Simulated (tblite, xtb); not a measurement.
FGe, charge +1, singlet, at a GFN2-xTB geometry (a state made from the parent by changing its charge). Base run: GFN1-xTB run with xtb.

Input for xtb:
```
$ xtb mol.xyz --gfn 1 --chrg 1 --json

# file mol.xyz
2

F     -0.00000000    -0.00000000    -1.32970099
Ge     0.00000000     0.00000000     0.37397840
```

Programs used: tblite, xtb; a row that names a program was run with it.

The base run was repeated with changes; each row names its change, and settings that it needs were set with it.

```json
[
 {"change": "base", "ΔE vs base (kcal/mol)": "0.000", "HOMO-LUMO gap (eV)": "4.15", "G_solv (kcal/mol)": "-", "SCF cycles": "11"},
 {"change": "program = tblite; method = gfn1; option = (--etemp, 2000)", "ΔE vs base (kcal/mol)": "0.001", "HOMO-LUMO gap (eV)": "-", "G_solv (kcal/mol)": "-", "SCF cycles": "-"},
 {"change": "program = tblite; method = gfn1; option = (--efield, 0,0,0.1)", "ΔE vs base (kcal/mol)": "___", "HOMO-LUMO gap (eV)": "-", "G_solv (kcal/mol)": "-", "SCF cycles": "-"},
 {"change": "program = tblite; method = gfn1; option = (--guess, eeq)", "ΔE vs base (kcal/mol)": "0.001", "HOMO-LUMO gap (eV)": "-", "G_solv (kcal/mol)": "-", "SCF cycles": "-"},
 {"change": "etemp = 3000", "ΔE vs base (kcal/mol)": "-0.012", "HOMO-LUMO gap (eV)": "4.15", "G_solv (kcal/mol)": "-", "SCF cycles": "11"},
 {"change": "alpb = dmso", "ΔE vs base (kcal/mol)": "___", "HOMO-LUMO gap (eV)": "___", "G_solv (kcal/mol)": "___", "SCF cycles": "12"},
 {"change": "alpb = acetone", "ΔE vs base (kcal/mol)": "-42.58", "HOMO-LUMO gap (eV)": "4.12", "G_solv (kcal/mol)": "-42.60", "SCF cycles": "12"},
 {"change": "program = tblite; method = gfn1", "ΔE vs base (kcal/mol)": "0.001", "HOMO-LUMO gap (eV)": "-", "G_solv (kcal/mol)": "-", "SCF cycles": "-"}
]
```

Problem. What belongs in the gaps?

Solution. 
- program = tblite; method = gfn1; option = (--efield, 0,0,0.1), ΔE vs base (kcal/mol): -1.37
- alpb = dmso, ΔE vs base (kcal/mol): -48.73
- alpb = dmso, HOMO-LUMO gap (eV): 4.14
- alpb = dmso, G_solv (kcal/mol): -48.74

ALPB and GBSA are two models with their own fitted parameters for each solvent, which aren't always the measured dielectric constant.
